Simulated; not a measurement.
Values are calculated unless marked as measured or tabulated.
Correlation energies from several functionals, in hartree. Species: Yb [Xe] 4f14 6s2; Mc [Rn] 5f14 6d10 7s2 7p3; Ac2+ [Rn] 7s1; Rg [Rn] 5f14 6d10 7s1; Co15+ [Ne] 3s2. Level of theory: non-relativistic Kohn-Sham, exchange-only B88, spin-polarised, spherical densities, point nucleus (a radial shooting solver on a logarithmic mesh with Libxc functionals). Every spin shell is full or empty, so the densities are truly spherical. Functionals are evaluated on that one density, not self-consistently.

functional       Yb       Mc     Ac2+       Rg     Co15+
PW92        -7.1073  -12.515  -9.2109  -12.083   -1.2499
VWN5        -7.1369  -12.562  -9.2472  -12.129   -1.2554
PZ          -7.1109  -12.532  -9.2219  -12.100   -1.2503
Chachiyo    -7.0254  -12.392  -9.1147  -11.964   -1.2356
PBEsol      -4.6328  -8.4574  -6.0801  -8.1591  -0.58121
P86         -4.6508  -8.5129  -6.1140  -8.2080  -0.62765
PW91        -4.4324  -8.1333  -5.8325  -7.8450  -0.56455
OP (B88)    -3.6456  -6.3036  -4.6675  -6.1154  -0.56215
TPSS        -4.1251  -7.6069  -5.4319  -7.3389  -0.48921
revTPSS     -4.1653  -7.6597  -5.4758  -7.3894  -0.49784
SCAN        -4.1954  -7.6669  -5.4745  -7.3992  -0.49887
r2SCAN      -4.2140  -7.6688  -5.4952  -7.3978  -0.50415
B95         -5.1130  -9.5371  -6.7932  -9.1854  -0.68202

Cost: 5 timed runs behind this needed 0.07 to 0.27 s of wall time each (median 0.23 s), on one thread (processor not recorded).
